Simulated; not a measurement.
`CC[CH2][Zn][CH3]` + `CCO` → `CCCCCO` + `[CH3][ZnH]`  (formal exchange of groups at a C–Zn bond)

Calculated with an electronic-structure code (gas phase, PBE0-D4/def2-TZVP geometries, no zero-point term in ΔE). CCSD(T)/CBS adds triple-zeta CCSD(T) − MP2 to the extrapolated MP2 energy (def2 sets, frozen cores). DFT in def2-TZVPP. B3LYP here is the variant with VWN-RPA as its local correlation; programs differ in this. Scalar relativity is left out up to krypton. One conformer a species, not always the lowest.

Q: Is it downhill or uphill in electronic energy at CCSD(T)/CBS, and by how much? (Best estimate.)

A: The calculation gave: Uphill: ΔE = +15.9 kJ/mol.

Q: What do these levels give: LDA (SPW92), B3LYP-D4, ωB97X-V, BLYP, r2SCAN0, SCS-MP2/def2-TZVPP? (An estimate is asked.)

A: the program gave: LDA (SPW92) 9.7, B3LYP-D4 14.1, ωB97X-V 8.4, BLYP 24.0, r2SCAN0 13.1, SCS-MP2/def2-TZVPP 14.8 kJ/mol.

Largest T1 diagnostic among the species: 0.014.

Leaving LDA and LC-ωPBE aside and taking each functional with its dispersion term where it has one, the values, not all of them listed here, spread over 13.4 kJ/mol, from B97M-V to B2PLYP. LDA lies −10.6 kJ/mol from PBE without D4. From r2SCAN to r2SCAN0 (25 % exact exchange), in def2-TZVPP and without D4, ΔE moves by −3.6 kJ/mol. The D4 term adds −4.5 kJ/mol with B3LYP and −2.7 kJ/mol with PBE0; it sums over pairs of atoms, weighted by their polarisabilities, and B3LYP, whose exchange is more repulsive, gets the larger term.

Wall times of runs on species here (6 to 18 atoms): PBE0-D4/def2-TZVPP single point (4 runs), 1 to 5.5 s each on 2 to 4 threads, plus one NVIDIA H100 GPU for 2 of the runs; PBE0-D4/def2-TZVP vibrational analysis (3 runs), 20 s to 2.1 min each on 2 to 4 threads, plus one NVIDIA H100 GPU for one of the runs. They ran on AMD EPYC 7R13 or Arm Neoverse V2 (where recorded). Some hosts and some GPUs were shared, so the times are rough. The program was a development build.
